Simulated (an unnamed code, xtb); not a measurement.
One start relaxed at several levels (xtb for GFN2-xTB, else the unnamed code in def2-TZVP; the unnamed code runs unrestricted): Al(Me)F (intended: SMILES [CH3][Al][F]), torsions set: F6-Al1-C2-H3 = 0 deg.

```xyz
6

Al     1.1124     0.8433     0.0698
C     -0.6537    -0.1273    -0.1322
H     -0.5873    -1.1942     0.0950
H     -1.0868    -0.0374    -1.1336
H     -1.3637     0.3151     0.5753
F      2.5791     0.2008     0.5258
```
Charge 0, spin multiplicity 2.

Saddle points are followed down their imaginary modes. Bonds are judged by distance (1.2 times the sum of covalent radii, 1.32 for bridging hydrogen, 1.5 where pieces are held stiffly; atoms across a flat four-ring of two O, N, S or halogen bridges, and doubly bridged s-block atoms, are not joined).

The multiplicity alone is fixed; the levels may sit in different spatial states.

| level | first stationary point | lowering from it (kcal/mol) | final structure | point group | Al–C bonds (Å) | Al–F bonds (Å) | C–H bonds (Å) | lowest mode (cm⁻¹) | rough cost (core-s, shared machine) |
|---|---|---|---|---|---|---|---|---|---|
| GFN2-xTB | probably a shallow saddle point (40i cm⁻¹; another run reaches a lower structure with the same bonds) | 0.1 | same bonds | Cs | 2.026 | 1.665 | 1.092 to 1.093 | 40 | - |
| PBE | first-order saddle, 44i cm⁻¹ | 0.1 | same bonds | Cs | 1.982 | 1.681 | 1.098 to 1.102 | 52 | 200 |
| CAM-B3LYP | first-order saddle, 50i cm⁻¹ | 0.1 | same bonds | Cs | 1.962 | 1.660 | 1.089 to 1.093 | 56 | 300 |

GFN2-xTB: This xTB method has no spin polarisation; the multiplicity only sets the occupations.
PBE, CAM-B3LYP: At the end point <S²> = 0.75.
